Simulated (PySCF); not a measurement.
Order these species by their calculated properties.

Each SMILES stands for a single optimised conformer of the isolated species (atoms past krypton carry core potentials, spin–orbit coupling is left out). Electronic properties by PySCF.

The conformers computed, where there is a choice (atom-mapped SMILES and torsion angles):
- `[CH3:1][CH2:2][N+:3]([CH3:4])([CH3:5])[AlH3-2:6][N+:7]([CH3:8])([CH3:9])[CH2:10][CH3:11]`: C1–C2–N3–C4 -179°, Al6–N7–C10–C11 -179°
- `[CH3:1][BH:2][PH:3][SiH3:4]`: C1–B2–P3–Si4 -137°
- `[SiH3:1][CH2:2][GaH-:3]1[Cl+:4][GaH2-:5][Cl+:6]1`: Si1–C2–Ga3–Cl4 -160°
- `[CH2:1]=[CH:2][P:3]([CH3:4])[CH3:5]`: C1–C2–P3–C4 19°

Task: Rank by HOMO–LUMO gap, highest first (CAM-B3LYP/def2-SVPD at PBE0-D3(BJ)/def2-SVP geometries).
A. `[SiH3][CH2][GaH-]1[Cl+][GaH2-][Cl+]1`
B. `CB1(C)NC=CC=N->1`
C. `CC[N+](C)(C)[AlH3-2][N+](C)(C)CC`
D. `[NH2][Mo]([NH2])([NH2])[NH2]`
E. `[N+](#C[BH3-])C`
F. `CBP[SiH3]`

Result: E (10.04 eV), A (9.44 eV), C (9.08 eV), F (8.15 eV), B (6.73 eV), D (6.23 eV).

Task: Give the two extremes of that set in kcal/mol.

Result: `[NH2][Mo]([NH2])([NH2])[NH2]`: 144 kcal/mol; `[BH3-]C#[N+]C`: 232 kcal/mol.

Task: Rank by electronic spatial extent ⟨r²⟩ about the centre of nuclear charge, highest first (CAM-B3LYP/def2-SVPD at PBE0-D3(BJ)/def2-SVP geometries).
A. `[SiH3][Cu]<-[PH3]`
B. `[BH3-]C#[N+]C`
C. `CBP[SiH3]`
D. `[SiH3][CH2][GaH-]1[Cl+][GaH2-][Cl+]1`
E. `[GeH3][GeH2][GeH3]`
F. `CC[N+](C)(C)[AlH3-2][N+](C)(C)CC`

Result: F (3349 bohr²), D (2455 bohr²), E (1406 bohr²), A (860 bohr²), C (750 bohr²), B (395 bohr²).

Task: Rank by smallest rotational constant, highest first (PBE0-D3(BJ)/def2-SVP).
A. `CC[N+](C)(C)[AlH3-2][N+](C)(C)CC`
B. `[SiH3][Cu]<-[PH3]`
C. `[BH3-]C#[N+]C`
D. `C=CP(C)C`

Result: C (3.494 GHz), D (2.372 GHz), B (1.392 GHz), A (0.372 GHz).

Task: Give the two extremes of that set in cm⁻¹.

Result: `CC[N+](C)(C)[AlH3-2][N+](C)(C)CC`: 0.0124 cm⁻¹; `[BH3-]C#[N+]C`: 0.1166 cm⁻¹.

Task: Rank by static isotropic polarisability, highest first (CAM-B3LYP/def2-SVPD at PBE0-D3(BJ)/def2-SVP geometries).
A. `[SiH3][CH2][GaH-]1[Cl+][GaH2-][Cl+]1`
B. `CBP[SiH3]`
C. `[SiH3][Cu]<-[PH3]`
D. `[N+](C)#C[BH3-]`
E. `[GeH3][GeH2][GeH3]`
F. `CB1(C)NC=CC=N->1`
G. `[N+]([AlH3-2][N+](CC)(C)C)(C)(C)CC`
H. `[NH2][Mo]([NH2])([NH2])[NH2]`

Result: G (149.9 au), A (124.5 au), E (104.3 au), F (92.2 au), C (90.2 au), B (86.0 au), H (83.6 au), D (54.4 au).

Task: Give the two extremes of that set as polarisability volumes in Å³.

Result: `[BH3-]C#[N+]C`: 8.06 Å³; `CC[N+](C)(C)[AlH3-2][N+](C)(C)CC`: 22.21 Å³.

Task: Rank by lowest singlet excitation, lowest first (TDDFT CAM-B3LYP/def2-SVPD at PBE0-D3(BJ)/def2-SVP geometries).
A. `[NH2][Mo]([NH2])([NH2])[NH2]`
B. `CC[N+](C)(C)[AlH3-2][N+](C)(C)CC`
C. `[SiH3]PBC`
D. `[SiH3][CH2][GaH-]1[Cl+][GaH2-][Cl+]1`
E. `[SiH3][Cu]<-[PH3]`
F. `CB1(C)NC=CC=N->1`

Result: A (1.46 eV), F (3.64 eV), E (4.37 eV), C (4.94 eV), D (6.44 eV), B (6.79 eV).

Task: By how much do the two ends of that ranking differ?

Result: By 5.33 eV, between `CC[N+](C)(C)[AlH3-2][N+](C)(C)CC` and `[NH2][Mo]([NH2])([NH2])[NH2]`.

Task: Rank by dipole moment, highest first (CAM-B3LYP/def2-SVPD at PBE0-D3(BJ)/def2-SVP geometries).
A. `[H][Ge]([H])([GeH3])[GeH3]`
B. `[BH3-]C#[N+]C`
C. `[SiH3][Cu]<-[PH3]`
D. `CC[N+](C)(C)[AlH3-2][N+](C)(C)CC`
E. `[SiH3][CH2][GaH-]1[Cl+][GaH2-][Cl+]1`
F. `CBP[SiH3]`

Result: C (7.46 D), B (6.52 D), F (0.91 D), E (0.75 D), D (0.26 D), A (0.09 D).

Task: By how much do the two ends of that ranking differ?

Result: By 7.37 D, between `[SiH3][Cu]<-[PH3]` and `[H][Ge]([H])([GeH3])[GeH3]`.

Wall times with 9 to 36 atoms in the input: PBE0-D3(BJ)/def2-SVP geometry optimisation (4 runs), 16 s to 17 min each; TDDFT CAM-B3LYP/def2-SVPD (8 runs), 25 s to 8.1 min each. They ran on one thread of various Arm Neoverse processors (where recorded). The times give a sense of scale, and aren't a controlled comparison. Some hosts were shared with other jobs.
